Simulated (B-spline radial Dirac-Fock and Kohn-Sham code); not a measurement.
# Dipole and non-dipole photoemission parameters of Rf³⁺ 4p1/2

System: rutherfordium as Rf³⁺ in the configuration [Rn] 5f14 7s1 (predicted ground configuration); threshold 2065.3 eV (orbital energy of the model). Calculated with a radial finite-basis atomic code, using Dirac-Hartree-Slater photoionisation with a Latter tail; cross sections with all multipoles, angular parameters from the dipole term and its interference with E2.

The run's input, task.json:

```json
{"items": [{
  "Z": 104,
  "q": 3,
  "cfg": [[1, 0, 2], [2, 0, 2], [2, 1, 6], [3, 0, 2], [3, 1, 6], [3, 2, 10], [4, 0, 2], [4, 1, 6], [4, 2, 10], [4, 3, 14], [5, 0, 2], [5, 1, 6], [5, 2, 10], [5, 3, 14], [6, 0, 2], [6, 1, 6], [7, 0, 1]],
  "A": 267,
  "rrms": 5.9532,
  "do": "xps",
  "hv": [53.4, 61.6, 82.5, 91.3, 93.2, 98.3, 155.0, 200, 245.0, 300, 400, 509.0, 577.0, 600, 715.0, 727.0, 1190.0, 1486.9, 2060.0, 2300.0, 2700.0, 3500.0, 4000, 4510.0, 4930.0, 5190.0, 5414.7, 6460.0, 6540.0, 15000]
}]}
```

Launch: `python xray2_run.py task.json out`

For linearly polarised light dσ/dΩ = σ/(4π) [1 + β P₂(cos θ) + (δ + γ cos²θ) sin θ cos φ], with θ from the polarisation vector and φ the angle between the beam and the projection of the electron momentum on the plane normal to the polarisation.

| hν (eV) | σ (kb) | β | γ | δ |
| --- | --- | --- | --- | --- |
| 2300 | 11.3 | -0.007 | -0.015 | 0.310 |
| 2700 | 10.9 | 0.667 | 0.877 | 0.125 |
| 3500 | 9.53 | 1.206 | 1.026 | 0.015 |
| 4000 | ? | ? | ? | ? |
| 4510 | 7.63 | 1.459 | 0.716 | -0.016 |
| 4930 | 6.95 | 1.514 | 0.587 | -0.020 |
| 5190 | 6.58 | 1.541 | 0.516 | -0.021 |
| 5414.7 | 6.27 | 1.560 | 0.459 | -0.022 |
| 6460 | 5.06 | 1.620 | 0.252 | -0.023 |
| 6540 | 4.98 | 1.624 | 0.239 | -0.023 |
| 15000 | 1.31 | 1.659 | 0.227 | -0.013 |

Q: Give the values at 4000 eV.

A: σ = 8.56 kb, β = 1.360, γ = 0.883, δ = -0.006.
